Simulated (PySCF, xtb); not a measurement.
Mg(OMe)(SH) (CH4MgOS), SMILES C[O][Mg][SH].

GFN2-xTB (xtb) at its own geometry gives an orbital gap of 1.84 eV and a dipole moment of 0.34 D.

Coordinates come from a B3LYP-D3(BJ)/def2-SVP optimisation. Other conformers were not sampled.

Question: What does PBE/def2-TZVPD run with PySCF give? (An estimate is asked for; the answer gives what the named calculation found.)

Answer: gap 3.70 eV (levels -5.78 and -2.08 eV), dipole 1.07 D.
